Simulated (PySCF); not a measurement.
C4H7FSi, SMILES F[C@@H]1CC=C1[SiH3]. Atoms are numbered in the order given.

```xyz
13

F     -0.9835     1.5230     0.9818
C     -0.9034     0.7591    -0.1661
C     -1.9544    -0.3806    -0.3006
C     -0.7451    -1.2792    -0.4328
C      0.1764    -0.3147    -0.1954
Si     2.0353    -0.2772    -0.0116
H     -0.8758     1.4507    -1.0258
H     -2.6571    -0.3243    -1.1497
H     -2.5236    -0.5185     0.6323
H     -0.6520    -2.3435    -0.6714
H      2.4177     0.0943     1.3781
H      2.6211     0.7307    -0.9394
H      2.5864    -1.6231    -0.3284
```

Geometry optimised at TPSSh-D3(BJ)/def2-SVP. The structure was generated by enumeration; whether it is a known compound was not checked.

Method: PBE/def2-TZVP (PySCF).

Atomic charges (e):

```tsv
atom	IAO	meta-Löwdin
F1	?	-0.30
C2	0.18	0.20
C3	?	-0.23
C4	-0.11	-0.08
C5	-0.30	-0.24
Si6	0.55	0.41
H7	?	0.11
H8	0.14	0.11
H9	0.16	0.13
H10	?	0.12
H11	?	-0.07
H12	?	-0.08
H13	?	-0.08
```

### Question
Fill in the missing entries. (Estimate from the structure and the level; the computed values follow.)

### Answer

- F1, IAO: -0.31
- C3, IAO: -0.29
- H7, IAO: 0.14
- H10, IAO: 0.15
- H11, IAO: -0.10
- H12, IAO: -0.11
- H13, IAO: -0.10

### Question
Give the Mayer and Wiberg (Löwdin basis) orders of the bonds. (The exact figures need the calculation; the answer reports its results.)

### Answer

```tsv
bond	Mayer	Wiberg
F1–C2	1.08	1.67
C2–C3	1.05	1.11
C3–C4	1.05	1.20
C2–C5	0.99	1.12
C4–C5	1.66	1.86
C5–Si6	1.02	1.15
C2–H7	0.94	0.84
C3–H8	0.92	0.87
C3–H9	0.90	0.85
C4–H10	0.95	0.87
Si6–H11	0.94	0.95
Si6–H12	0.94	0.94
Si6–H13	0.95	0.94
```
